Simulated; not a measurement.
The numbers below are computed, except where a source is named.
Species: Db2+. Configuration: [Hg] 5f14 6p5 6d3 7s1 (not the ground configuration).

Level of theory: scalar-relativistic Kohn-Sham, HCTH/407, spin-polarised, spherical densities, finite nucleus; open shells are filled with parallel spins first (spin-orbit coupling, left out, can overturn this in heavy ions); Fermi nuclear charge, rms radius 5.96 fm (estimated from 0.836 A^(1/3) + 0.57 fm) (a radial shooting solver on a logarithmic mesh with Libxc functionals).

Energy parts (hartree):
total: -39464.6474
kinetic: 49655.4061
electron-nucleus: -102794.2286
Hartree: 14296.1306
exchange-correlation: -621.9555

Orbitals (lengths in bohr, moments of r in powers of bohr; <r^-3> diverges for s and p1/2; r(90%) holds 90 % of the orbital's charge):
| orbital | occ. | eigenvalue (hartree) | r(90%) | <r^-3> | <r^4> |
|---|---|---|---|---|---|
| 1s up | 1 | -5938.825 | 0.0208 | - | 9.328e-08 |
| 1s down | 1 | -5938.821 | 0.0208 | - | 9.328e-08 |
| 2s up | 1 | -1173.412 | 0.0730 | - | 0.00001186 |
| 2s down | 1 | -1173.408 | 0.0730 | - | 0.00001186 |
| 2p up | 3 | -920.3376 | 0.0742 | 85350 | 0.00001274 |
| 2p down | 3 | -920.3327 | 0.0742 | 85350 | 0.00001274 |
| 3s up | 1 | -309.1496 | 0.177 | - | 0.0004179 |
| 3s down | 1 | -309.1471 | 0.177 | - | 0.0004179 |
| 3p up | 3 | -240.8636 | 0.191 | 21850 | 0.0005649 |
| 3p down | 3 | -240.8611 | 0.191 | 21850 | 0.0005649 |
| 3d up | 5 | -193.4954 | 0.181 | 2106 | 0.0004467 |
| 3d down | 5 | -193.4920 | 0.181 | 2106 | 0.0004467 |
| 4s up | 1 | -85.37195 | 0.367 | - | 0.007934 |
| 4s down | 1 | -85.36758 | 0.367 | - | 0.007933 |
| 4p up | 3 | -63.18506 | 0.408 | 6157 | 0.01201 |
| 4p down | 3 | -63.18049 | 0.408 | 6157 | 0.01201 |
| 4d up | 5 | -45.12466 | 0.431 | 554.3 | 0.01463 |
| 4d down | 5 | -45.11949 | 0.431 | 554.4 | 0.01463 |
| 4f up | 7 | -27.44969 | 0.428 | 129.4 | 0.01404 |
| 4f down | 7 | -27.44488 | 0.428 | 129.4 | 0.01403 |
| 5s up | 1 | -21.06294 | 0.725 | - | 0.1223 |
| 5s down | 1 | -21.05312 | 0.725 | - | 0.1223 |
| 5p up | 3 | -13.82297 | 0.835 | 1663 | 0.2143 |
| 5p down | 3 | -13.81497 | 0.835 | 1663 | 0.2141 |
| 5d up | 5 | -7.46975 | 0.975 | 128.0 | 0.3945 |
| 5d down | 5 | -7.46022 | 0.973 | 128.1 | 0.3914 |
| 6s up | 1 | -3.86851 | 1.57 | - | 2.661 |
| 6s down | 1 | -3.80776 | 1.55 | - | 2.566 |
| 6p up | 3 | -2.12746 | 2.00 | 273.2 | 7.007 |
| 6p down | 2 | -2.02508 | 2.00 | 283.1 | 7.077 |
| 5f up | 7 | -1.65919 | 1.39 | 18.25 | 1.683 |
| 5f down | 7 | -1.62797 | 1.36 | 18.62 | 1.579 |
| 7s up | 1 | -0.82311 | 3.75 | - | 87.00 |
| 7s down | 0 | -0.79953 | 3.34 | - | 59.93 |
| 6d up | 3 | -0.78308 | 3.06 | 10.89 | 37.89 |
| 6d down | 0 | -0.69826 | 3.06 | 9.742 | 35.17 |

The highest occupied level is 6d up at -21.309 eV. The configuration is held as typed, so some empty levels lie below it. The density falls to 0.001 e/bohr^3 at r = 4.03 bohr.

Time and hardware: the run behind this took 0.55 s of wall time on one thread (processor not recorded).
